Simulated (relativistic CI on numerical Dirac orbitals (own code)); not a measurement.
# Lr⁹⁵⁺: computed level list

These numbers are calculated, not measured: Dirac-Coulomb-Breit CI, KLI orbitals optimised for each configuration, model QED (radiative potential, 1s self-energy scaled to tabulated hydrogen-like ionisation energies), unscaled Slater integrals (own radial code, finite nucleus).

Configuration list (outside the closed core 1s2): 2s2 2p4, 2s 2p5, 2p6, 2s2 2p3 3s, 2s2 2p3 3p, 2s2 2p3 3d, 2p5 3s, 2p5 3p, 2s 2p4 3s, 2p5 3d, 2s 2p4 3p, 2s2 2p3 4s, 2s 2p4 3d, 2s2 2p3 4p, 2s2 2p3 4d, 2s2 2p3 4f. Levels of other configurations are missing.

The lowest level is 2s2 2p4 3P_2, with 67 % of that term; Hund's rules for 2s2 2p4 give 3P with J = 2, in agreement.

```
No.  Configuration  Term  J   E (eV)    %  Next component (%)  Landé g
  1        2s2 2p4    3P  2      0.0   67               33 1D    1.264
  2        2s2 2p4    1S  0    103.1   66               34 3P         
  3        2s2 2p4    3P  1   7023.3  100                        1.438
  4        2s2 2p4    1D  2   7037.0   67               33 3P    1.083
  5         2s 2p5   3P°  2   7724.9  100                        1.419
  6         2s 2p5   1P°  1   7867.0   65              35 3P°    1.110
  7        2s2 2p4    3P  0  14145.6   66               34 1S         
  8         2s 2p5   3P°  0  14784.5  100                             
  9         2s 2p5   3P°  1  14828.2   65              35 1P°    1.217
 10            2p6    1S  0  15655.3  100                             
 11    2p3(2P°) 3s   3P°  2  16326.5   50              23 5S°    1.439
 12    2p3(2P°) 3s   1P°  1  16341.4   33              28 3D°    1.091
 13    2p3(2P°) 3p    3D  2  16538.1   26               22 1D    1.105
 14    2p3(2P°) 3p    3P  1  16539.5   33               19 5P    1.423
 15    2p3(2P°) 3p    3D  3  18568.8   51               23 5P    1.284
 16    2p3(4S°) 3p    3P  1  18570.9   34               29 1P    1.288
 17    2p3(2P°) 3p    3P  2  18617.9   46               22 1D    1.282
 18    2p3(2D°) 3p    3P  0  18662.4   68               32 1S         
 19    2p3(2P°) 3d   3D°  2  18747.7   33              28 3F°    1.010
 20    2p3(2P°) 3d   3F°  3  18757.5   27              23 1F°    1.023
 21    2p3(2P°) 3d   3D°  1  18765.8   37              27 3P°    1.025
 22    2p3(2P°) 3d   3P°  0  18778.8   66              23 5D°         
 23    2p3(2P°) 3d   3F°  4  19175.4   52              23 5D°    1.207
 24    2p3(4S°) 3d   3D°  2  19194.0   34              28 3P°    1.187
 25    2p3(2P°) 3d   3D°  3  19214.4   49              21 1F°    1.192
 26    2p3(2P°) 3d   1P°  1  19238.1   31              30 3D°    1.095
 27    2p3(4S°) 3s   5S°  2  23340.1   54              36 3D°    1.546
 28    2p3(2D°) 3s   3D°  3  23357.8  100                        1.259
 29    2p3(4S°) 3s   3S°  1  23359.4   56              44 3D°    1.264
 30    2p3(2D°) 3s   1D°  2  23374.8   68              31 3D°    0.975
```

Energies count from the lowest computed level; ° marks odd parity. Percentages are summed over parent terms; the parents shown are those of the largest component, closed shells are left out there.

The mean weight of the leading LS term, summed over parents, in these 30 levels is 58 %, and that of the leading jj configuration (from the same eigenvectors) 100 %, so jj coupling describes them better and the LS labels are nominal.

At this charge energies of transitions that change n are usually good to better than 1 %, and those within a shell (Δn = 0) to a few per cent.

LS names give the leading component of a level, which can be under half, so a name can repeat, a term be missing and a line seem to break the LS rules.

The calculation behind this took 2 s (wall time) on one thread (processor not recorded).
